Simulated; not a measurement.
```yaml
crystal:
  periodic: [false, false, false]
  atoms:
    - {symbol: Nb, position_ang: [-0.005292, -0.002469, -0.410368]}
    - {symbol: N, position_ang: [0.016872, 0.007884, 1.308694]}
    - {symbol: H, position_ang: [0.029957, 0.013992, 2.325253]}
    - {symbol: Cl, position_ang: [2.179243, -0.001845, -1.102800]}
    - {symbol: Cl, position_ang: [-1.114541, 1.890629, -1.071763]}
    - {symbol: Cl, position_ang: [-1.106240, -1.908180, -1.049016]}
basis:
  gaussian: {orbitals: def2-SVP, fitting: {mean_field: def2-universal-jkfit}}
total_charge: 1
magnetization: {spin_polarized: true, initial_magnetization: 1}
hamiltonian: {xc: {name: B3LYP-D3}}
scf: {lower_state_search: off}
```

```sh
$ dft run in.yaml --threads 4 --pin off --events-out ev --progress --plain --max-ram 3916MiB
```

It prints (some lines left out):

```
Error: YAML parse error: error: line 14 column 19: hamiltonian.xc: no functional is named "B3LYP-D3"; the names, which are not case-sensitive, are SVWN5, SPW92, PBE, PBE0, PBEsol, revPBE, revPBE0, RPBE, rPW86-PBE, HSE06, wPBEh, LC-wPBE, HISS, HF, BLYP, B3LYP, B3LYP5, BHLYP, CAM-B3LYP, r2SCAN, r2SCANh, r2SCAN0, r2SCAN50, B97, wB97, wB97X, wB97X-V, B97M-V, wB97M-V, B2PLYP, B2GP-PLYP, PBE0-DH, PBE-QIDH
12 | total_charge: 1
13 | magnetization: {spin_polarized: true, initial_magnetization: 1}
14 | hamiltonian: {xc: {name: B3LYP-D3}}
15 | scf: {lower_state_search: off}
```

Problem. What is wrong with this run?

Solution. The method's name isn't one that the program takes here. The input was rejected before any iteration.

Cost: the calculation behind this (6 atoms in its input) lasted 0.05 s of wall time on 4 threads of Arm Neoverse V1. The host was shared, and the program was a development build.
